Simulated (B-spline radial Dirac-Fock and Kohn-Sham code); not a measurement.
# Energy-loss ionisation edge P3 of Fl

System: the free flerovium atom, configuration 1s2 2s2 2p6 3s2 3p6 3d10 4s2 4p6 4d10 4f14 5s2 5p6 5d10 5f14 6s2 6p6 6d10 7s2 7p2 (predicted ground configuration). The computed values come from a radial finite-basis atomic code: the first Born approximation with generalised oscillator strengths from a Dirac-Hartree-Slater potential (longitudinal and transverse terms; continuum final states only, so no white lines or fine structure). The edge is taken at 73.19 eV (orbital energy of the model).

The run's input, task.json:

```json
{"items": [{
  "Z": 114,
  "q": 0,
  "cfg": [[1, 0, 2], [2, 0, 2], [2, 1, 6], [3, 0, 2], [3, 1, 6], [3, 2, 10], [4, 0, 2], [4, 1, 6], [4, 2, 10], [4, 3, 14], [5, 0, 2], [5, 1, 6], [5, 2, 10], [5, 3, 14], [6, 0, 2], [6, 1, 6], [6, 2, 10], [7, 0, 2], [7, 1, 2]],
  "A": 290,
  "rrms": 6.1036,
  "do": "eels",
  "beams": [[60, 10], [60, 50], [60, 100], [80, 5], [80, 20], [80, 50], [100, 5], [100, 10], [100, 20], [100, 50], [120, 10], [120, 100], [200, 5], [300, 20]]
}]}
```

Launch: `python xray2_run.py task.json out`

Partial cross sections σ(β, Δ) in barn, integrated over a window Δ above the edge and up to the collection semi-angle β, for parallel illumination:

| E₀ (kV) | β (mrad) | Δ = 25 eV | Δ = 50 eV | Δ = 100 eV | Δ = 200 eV | Δ = 300 eV |
| --- | --- | --- | --- | --- | --- | --- |
| 60 | 10 | 35400 | 48300 | 55900 | 59300 | 60200 |
| 60 | 50 | 66700 | 104000 | 136000 | 153000 | 158000 |
| 60 | 100 | 67200 | 105000 | 140000 | 162000 | 171000 |
| 80 | 5 | ? | ? | ? | ? | ? |
| 80 | 20 | 46300 | 67600 | 81200 | 86800 | 88200 |
| 80 | 50 | 54000 | 84300 | 111000 | 126000 | 131000 |
| 100 | 5 | 20000 | 26900 | 31000 | 32800 | 33400 |
| 100 | 10 | 29300 | 40600 | 47400 | 50300 | 51200 |
| 100 | 20 | 41500 | 61400 | 74500 | 80000 | 81400 |
| 100 | 50 | 46200 | 72000 | 94900 | 109000 | 113000 |
| 120 | 10 | 27600 | 38500 | 45000 | 47900 | 48700 |
| 120 | 100 | 40900 | 63700 | 84400 | 97100 | 103000 |
| 200 | 5 | 16700 | 22900 | 26500 | 28200 | 28800 |
| 300 | 20 | 24700 | 38000 | 49100 | 55200 | 56900 |

Problem. Give the row for 80 kV and 5 mrad.

Solution. 21400 b for 25 eV, 28700 b for 50 eV, 33000 b for 100 eV, 34900 b for 200 eV, 35400 b for 300 eV.
